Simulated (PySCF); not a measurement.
# Frontier orbitals and the lowest excitations

Compound: C₂H₆O₂S₂Si₂.
Z-matrix (Å and degrees, GFN2-xTB geometry), rows numbered from 1:
```
O 
Si  1  1.6197
O   2  1.5952  1  106.70
Si  3  1.6402  2  149.92  1    20.66
S   2  2.1444  1  112.91  3   124.24
C   5  1.7480  2   95.65  1   125.25
C   6  1.3298  5  124.04  2    -3.02
S   7  1.7475  6  124.18  5    -0.16
H   1  0.9556  2  122.12  3   178.75
H   4  1.4602  3  105.68  2    85.53
H   4  1.4582  3  107.67  2   -34.63
H   4  1.4585  3  101.64  2  -154.92
H   6  1.0762  5  113.87  2   177.33
H   7  1.0761  6  122.05  5  -179.91
```

Method: TDDFT CAM-B3LYP/def2-SVPD, vertical, gas phase, core orbitals frozen in the response (PySCF 2.14.0, density-fitted response routines).

Frontier orbitals with the atoms that hold most of them (Löwdin shares over 4%, at most four atoms; ? is withheld):

```json
{"orbital": "LUMO+2", "ε (eV)": "1.05", "atoms": "C7 31%, C6 30%, S5 12%, S8 12%"}
{"orbital": "LUMO+1", "ε (eV)": "0.83", "atoms": "S5 30%, S8 30%, Si2 12%, C6 6%"}
{"orbital": "LUMO", "ε (eV)": "?", "atoms": "?"}
{"orbital": "HOMO", "ε (eV)": "-7.47", "atoms": "S8 25%, S5 24%, C6 20%, C7 20%"}
{"orbital": "HOMO-1", "ε (eV)": "-9.24", "atoms": "?"}
{"orbital": "HOMO-2", "ε (eV)": "-9.79", "atoms": "S5 32%, S8 30%, Si2 11%, O3 9%"}
{"orbital": "HOMO-3", "ε (eV)": "-10.75", "atoms": "O3 30%, Si4 25%, H11 22%, H10 6%"}
```

**Question.** Give the leading atoms of the HOMO-1.

**Answer.** S5 (bonded to C and Si) 36%; S8 (bonded to C and Si) 35%; C7 (bonded to C, S and H) 9%; C6 (bonded to C, S and H) 9%. By element: sulfur 71%, carbon 18%.

**Question.** Give the leading atoms of the LUMO.

**Answer.** S5 (bonded to C and Si) 16%; Si2 (bonded to 2 O and 2 S) 15%; Si4 (bonded to O and 3 H) 14%; S8 (bonded to C and Si) 14%. By element: sulfur 30%, silicon 29%.

**Question.** What is the LUMO energy, and the HOMO–LUMO gap?

**Answer.** ε(LUMO) = 0.45 eV; the gap is 7.92 eV (0.2910 hartree).

**Question.** How does S1 compare with the orbital gap of 7.92 eV?

**Answer.** S1 is at 4.77 eV (f = 0.0000), 3.15 eV below the gap, made of HOMO→LUMO+1 (47%), HOMO→LUMO (38%). Its leading pair isn't HOMO and LUMO; the energies of that pair differ by 8.30 eV. Without the coupling terms of the response equations the lowest excitation would equal the gap.

Next come S2 at 5.51 eV (f 0.040), HOMO→LUMO (46%), HOMO→LUMO+1 (43%); S3 at 5.58 eV (f 0.122), HOMO→LUMO+2 (92%); S4 at 6.04 eV (f 0.0001), HOMO→LUMO+5 (22%), HOMO-1→LUMO+1 (21%), HOMO-1→LUMO (17%); S5 at 6.26 eV (f 0.0056), HOMO→LUMO+8 (40%), HOMO→LUMO+6 (20%), HOMO→LUMO+4 (17%).

On one thread of an AMD EPYC 9R45, no GPU, shared host with 96 logical CPUs at a one-minute load of 55, this took 36 s and 1.0 GiB of memory at its peak.

One conformer stands for the species.
